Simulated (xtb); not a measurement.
xtb input (GFN2-xTB):

```bash
xtb mol.xyz --gfn 2 --ohess tight --chrg 1 --uhf 0
```
mol.xyz:
```
3

Y      1.09687521    -0.01052076    -0.02873590
I     -0.49171456     1.69209065    -1.39062108
I     -0.55237893    -1.68041595     1.39126160
```

Output:

```
           -------------------------------------------------
          |                Calculation Setup                |
           -------------------------------------------------

           -------------------------------------------------
          |                 G F N 2 - x T B                 |
           -------------------------------------------------

        Reference                      10.1021/acs.jctc.8b01176
      * Hamiltonian:
        H0-scaling (s, p, d)           1.850000    2.230000    2.230000
        zeta-weighting                 0.500000
      * Dispersion:
        s8                             2.700000
        a1                             0.520000
        a2                             5.000000
        s9                             5.000000
      * Repulsion:
        kExp                           1.500000    1.000000
        rExp                           1.000000
      * Coulomb:
        alpha                          2.000000
        third order                    shell-resolved
        anisotropic                    true
        a3                             3.000000
        a5                             4.000000
        cn-shift                       1.200000
        cn-exp                         4.000000
        max-rad                        5.000000

          ...................................................
          :                      SETUP                      :
          :.................................................:
          :  # basis functions                  30          :
          :  # atomic orbitals                  27          :
          :  # shells                            9          :
          :  # electrons                        16          :
          :  max. iterations                   250          :
          :  Hamiltonian                  GFN2-xTB          :
          :  restarted?                      false          :
          :  GBSA solvation                  false          :
          :  PC potential                    false          :
          :  electronic temp.          300.0000000     K    :
          :  accuracy                    1.0000000          :
          :  -> integral cutoff          0.2500000E+02      :
          :  -> integral neglect         0.1000000E-07      :
          :  -> SCF convergence          0.1000000E-05 Eh   :
          :  -> wf. convergence          0.1000000E-03 e    :
          :  Broyden damping             0.4000000          :
          :  net charge                          1          :
          :  unpaired electrons                  0          :
          ...................................................

 iter      E             dE          RMSdq      gap      omega  full diag
   1     18.1724001  0.181724E+02  0.818E+01    5.20       0.0  T
   2     -5.2300064 -0.234024E+02  0.616E+01   12.87       1.0  T
   3     -6.0715207 -0.841514E+00  0.346E+01   11.16       1.0  T
   4     -7.2363300 -0.116481E+01  0.214E+01    8.56       1.0  T
   5     -6.9319702  0.304360E+00  0.221E+01    9.65       1.0  T
   6     -7.1836243 -0.251654E+00  0.199E+01    8.86       1.0  T
[...]
molecular quadrupole (traceless):
                xx          xy          yy          xz          yz          zz
 q only:        0.979      -0.046       0.373      -0.146      -4.446      -1.352
  q+dip:        9.809      -0.309      -5.632      -0.125       3.767      -4.177
   full:        9.450      -0.288      -5.922      -0.063       6.186      -3.527

           -------------------------------------------------
          |                Geometry Summary                 |
           -------------------------------------------------

      molecular mass/u    :      342.7147841
   center of mass at/Å    :       -0.1184580       0.0034308      -0.0083003
  moments of inertia/u·Å² :        0.2231874E+03   0.1195090E+04   0.1418278E+04
rotational constants/cm⁻¹ :        0.7553128E-01   0.1410574E-01   0.1188599E-01

 * 2 selected distances

     #   Z          #   Z                                           value/Å
     1  39 Y        2  53 I                                       2.8458643 (max)
     1  39 Y        3  53 I                                       2.8456569 (min)

 * 1 distinct bonds (by element types)

   Z      Z             #   av. dist./Å        max./Å        min./Å
  39 Y   53 I           2     2.8457606     2.8458643     2.8456569

           -------------------------------------------------
          |               Frequency Printout                |
           -------------------------------------------------
 projected vibrational frequencies (cm⁻¹)
eigval :       -0.00    -0.00    -0.00     0.00     0.00     0.00
eigval :       47.76   159.25   213.33
 reduced masses (amu)
   1:121.97   2:114.24   3:123.46   4:117.68   5:100.00   6:121.94   7:120.54   8:105.13
   9:103.19
 IR intensities (km·mol⁻¹)
   1:  1.66   2:  4.95   3:  1.27   4:  3.21   5: 15.71   6:  4.93   7:  5.48   8:  0.23
   9: 11.22
 Raman intensities (Ä⁴*amu⁻¹)
   1:  0.00   2:  0.00   3:  0.00   4:  0.00   5:  0.00   6:  0.00   7:  0.00   8:  0.00
   9:  0.00
 output can be read by thermo (or use thermo option).
 writing <g98.out> molden fake output.
 recommended (thermochemical) frequency scaling factor: 1.0
           -------------------------------------------------
          |             Thermodynamic Functions             |
           -------------------------------------------------

c2v symmetry found (for desy threshold:  0.10E+00) used in thermo

          ...................................................
          :                      SETUP                      :
          :.................................................:
          :  # frequencies                           3      :
          :  # imaginary freq.                       0      :
          :  linear?                             false      :
          :  only rotor calc.                    false      :
          :  symmetry                              c2v      :
          :  rotational number                       2      :
          :  scaling factor                  1.0000000      :
          :  rotor cutoff                   50.0000000 cm⁻¹ :
          :  imag. cutoff                  -20.0000000 cm⁻¹ :
          :.................................................:

    mode    ω/cm⁻¹     T·S(HO)/kcal·mol⁻¹    T·S(FR)/kcal·mol⁻¹   T·S(vib)
   ------------------------------------------------------------------------
Note: The following floating-point exceptions are signalling: IEEE_DENORMAL
normal termination of xtb
       1     47.76    -1.46330 ( 45.43%)    -1.07000 ( 54.57%)    -1.24870
       2    159.25    -0.76288 ( 99.04%)    -0.71334 (  0.96%)    -0.76241
       3    213.33    -0.60076 ( 99.70%)    -0.62673 (  0.30%)    -0.60084
   ------------------------------------------------------------------------

   temp. (K)  partition function   enthalpy   heat capacity  entropy
                                   cal/mol     cal/K/mol   cal/K/mol   J/K/mol
 298.15  VIB   14.1                 1259.502      5.143      8.761
         ROT  0.743E+06              888.752      2.981     29.845
         INT  0.105E+08             2148.254      8.124     38.606
         TR   0.614E+28             1481.254      4.968     43.370
         TOT                        3629.5080    13.0920    81.9759   342.9870

       T/K    H(0)-H(T)+PV         H(T)/Eh          T*S/Eh         G(T)/Eh
   ------------------------------------------------------------------------
    298.15    0.578399E-02    0.674160E-02    0.389494E-01   -0.322078E-01
   ------------------------------------------------------------------------

         :::::::::::::::::::::::::::::::::::::::::::::::::::::
         ::                  THERMODYNAMIC                  ::
         :::::::::::::::::::::::::::::::::::::::::::::::::::::
         :: total free energy          -8.529665738131 Eh   ::
         ::.................................................::
         :: total energy               -8.497457957227 Eh   ::
         :: zero point energy           0.000957610011 Eh   ::
         :: G(RRHO) w/o ZPVE           -0.033165390915 Eh   ::
         :: G(RRHO) contrib.           -0.032207780904 Eh   ::
         :::::::::::::::::::::::::::::::::::::::::::::::::::::

optimized geometry written to: xtbopt.xyz

           -------------------------------------------------
          | TOTAL ENERGY               -8.497457957227 Eh   |
          | TOTAL ENTHALPY             -8.490716358123 Eh   |
          | TOTAL FREE ENERGY          -8.529665738131 Eh   |
          | GRADIENT NORM               0.000033455923 Eh/α |
          | HOMO-LUMO GAP               0.773351150812 eV   |
           -------------------------------------------------

------------------------------------------------------------------------
------------------------------------------------------------------------
 total:
 SCF:
 ANC optimizer:
 analytical hessian:
```

The spin state was set by rule; other spins were not relaxed.
